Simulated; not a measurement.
Compare A (`CC(=N)SBO`) with its isomer B (`CNB(S)C=O`).

Gas-phase electronic energies from the program, PBE0-D4/def2-TZVP geometries. CCSD(T)/CBS adds triple-zeta CCSD(T) − MP2 to the extrapolated MP2 energy (def2 sets, frozen cores). DFT in def2-TZVPP. B3LYP here is the variant with VWN-RPA as its local correlation; programs differ in this. Each species was taken in one conformer, which may not be the lowest.

**Question.** Which is lower in electronic energy at CCSD(T)/CBS, and by how much? (Best estimate.)

**Answer.** The program gave: A, by 26.8 kJ/mol.

**Question.** Give E(B) − E(A) in kJ/mol with CCSD(T)/def2-TZVPP, PBE-D4, HF/def2-TZVPP, CCSD/def2-TZVPP, B2PLYP, B3LYP-D4, MP2/def2-TZVPP. (Best estimate.)

**Answer.** The calculation gave: CCSD(T)/def2-TZVPP 23.8, PBE-D4 23.2, HF/def2-TZVPP 18.5, CCSD/def2-TZVPP 20.8, B2PLYP 23.2, B3LYP-D4 20.6, MP2/def2-TZVPP 29.6. None reverses the order clearly.

Largest T1 diagnostic: 0.015.

In def2-TZVPP, CCSD(T) changes the Hartree–Fock value by +5.3 kJ/mol (the triples alone add +3.0 kJ/mol) and MP2 changes it by +11.1 kJ/mol.

Wall times of runs on species here (12 atoms): PBE-D4/def2-TZVPP single point (2 runs), 2.6 to 3.1 s each; CCSD(T)/def2-TZVPP single point (2 runs), 2.6 to 5.2 min each. They ran on 4 threads of Arm Neoverse V1 or Intel Xeon Platinum 8488C. The hosts were shared, so the times are rough. The program was a development build.
